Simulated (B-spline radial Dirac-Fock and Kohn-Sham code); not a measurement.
**Form factor and incoherent scattering function of Fr⁵⁵⁺**

System: the Fr⁵⁵⁺ ion in the configuration [Ar] 3d10 4s2 4p2.

Calculated with a radial finite-basis atomic code, using Dirac-Fock densities. f₀ is the Fourier transform of the spherical electron density, S the Waller-Hartree incoherent function, and s = sin θ/λ. The electron scattering factor follows from the Mott-Bethe formula f_e = 0.023934 Å⁻¹·(Z − f₀)/s².

```
s (Å⁻¹)      f₀       S  f_e (Å)
      0  32.000   0.000        –
   0.05  31.982   0.019  526.718
    0.1  31.929   0.076  131.806
   0.15  31.841   0.170   58.674
    0.2  31.719   0.300   33.078
   0.25  31.562   0.465   21.230
    0.3  31.373   0.661   14.793
   0.35  31.153   0.889   10.911
    0.4  30.902   1.144    8.391
   0.45  30.623   1.424    6.663
    0.5  30.317   1.726    5.427
    0.6  29.630   2.384    3.814
    0.7  28.858   3.097    2.840
    0.8  28.016   3.843    2.206
    0.9  27.120   4.603    1.769
      1  26.186   5.363    1.456
    1.1  25.229   6.112    1.222
    1.2  24.263   6.843    1.043
    1.4  22.346   8.240    0.789
    1.6  20.507   9.547    0.622
    1.8  18.786  10.772    0.504
      2  17.201  11.923    0.418
    2.5  13.818  14.515    0.280
      3  11.145  16.738    0.202
    3.5   9.067  18.662    0.152
      4   7.525  20.344    0.119
      5   5.703  23.061    0.078
      6   4.807  25.043    0.055
```

f₀ starts at the number of electrons, 32, and has fallen to half at s ≈ 2.18 Å⁻¹. The sum of ⟨r²⟩ over the electrons is 0.9628 bohr². For an ion f_e diverges as s goes to zero, because of the net charge.
